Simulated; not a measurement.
Q: Species: Sg4+. Configuration: [Rn] 5f14 6d2. All-electron calculation, Dirac Kohn-Sham, XLYP, spin-unpolarised, spherical densities, finite nucleus; open shells fill j = l - 1/2 first; Fermi nuclear charge, rms radius 5.97 fm (estimated from 0.836 A^(1/3) + 0.57 fm). Program: a radial shooting solver on a logarithmic mesh with Libxc functionals.

Spin-orbit splittings of the eigenvalues, e(l+1/2) - e(l-1/2), with zeta = 2 splitting/(2l+1) and mean radii in bohr:

shell  occ.  splitting (eV)  zeta (eV)  <r> j=l-1/2  <r> j=l+1/2
2p        6            7973       5315      0.03522      0.04757
3p        6            1903       1269       0.1092       0.1313
3d       10           347.0      138.8       0.1122       0.1184
4p        6           529.9      353.3       0.2488       0.2898
4d       10           90.32      36.13       0.2820       0.2933
4f       14           25.92      7.405       0.2738       0.2791
5p        6           144.6      96.38       0.5179       0.6017
5d       10           21.00      8.402       0.6468       0.6739
5f       14           3.722      1.063       0.8488       0.8718
6p        6               ?          ?        1.174        1.414
6d        2           2.072     0.8287        1.856        1.947

Estimate the 6p splitting.

A: 25.69 eV (zeta = 17.13 eV).

Run time: the run behind this took 0.2 s of wall time on one thread (processor not recorded).
